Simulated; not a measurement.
Reaction (substitution at a C–O bond): `[GeH3][O]C[TeH]` + CH₃NH₂ → `CNC[TeH]` + `[OH][GeH3]`

Gas-phase electronic energies from the program, PBE0-D4/def2-TZVP geometries. CCSD(T)/CBS is the MP2 limit (def2-TZVPP, def2-QZVPP) plus CCSD(T) − MP2 in def2-TZVPP, frozen cores. Functionals use def2-TZVPP. def2 core potentials past Kr. For Ge, Te outer-core shells are correlated without core-valence functions, which leaves a few kJ/mol of doubt a bond. Scalar relativity is left out up to krypton. Each species was taken in one conformer, which may not be the lowest.

(1) Is it downhill or uphill in electronic energy at CCSD(T)/CBS, and by how much? (Best estimate.)

(2) What do these levels give: r2SCAN-D4, ωB97X-V, ωB97M-V, HF/def2-TZVPP, SCS-MP2/def2-TZVPP, MP2/CBS(def2)? (Best estimate.)

Largest T1 diagnostic among the species: 0.012.

## Answers

(1) Computed: Downhill: ΔE = -6.7 kcal/mol.

(2) The program gave: r2SCAN-D4 -6.0, ωB97X-V -6.3, ωB97M-V -6.5, HF/def2-TZVPP -5.8, SCS-MP2/def2-TZVPP -7.1, MP2/CBS(def2) -7.7 kcal/mol.

In def2-TZVPP, CCSD(T) changes the Hartree–Fock value by −0.9 kcal/mol (the triples alone add +0.0 kcal/mol) and MP2 changes it by −2.0 kcal/mol.

Wall-clock times of runs on species here (6 to 11 atoms): PBE0-D4/def2-TZVPP single point (4 runs), 0.4 to 2.9 s each; CCSD(T)/def2-TZVPP single point (4 runs), 2.5 s to 3.4 min each. They ran on 2 to 4 threads of Intel Xeon 6975P-C (where recorded). Some hosts were shared with other jobs. The program was a development build.
